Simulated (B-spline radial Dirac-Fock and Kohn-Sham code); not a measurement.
In the model described below, an N7 (4f7/2) vacancy in actinium as Ac⁺ in the configuration [Rn] 5f1 7s1 (an excited configuration), lives for 4.4 fs, which corresponds to a natural width of 0.149 eV. Out of 1000 such holes, about 0.49 decay by emitting a photon and the rest by ordinary Auger emission. The strongest X-ray line is N7-O5 at 229.2 eV, with 100 % of the radiative rate. The strongest electron group is N7-O3O5 near 29 eV, with 26 % of the non-radiative rate.

Method: one-electron (LDA, Dirac) transition rates at Dirac-Fock energies. Computed with an atomic code on a B-spline grid.
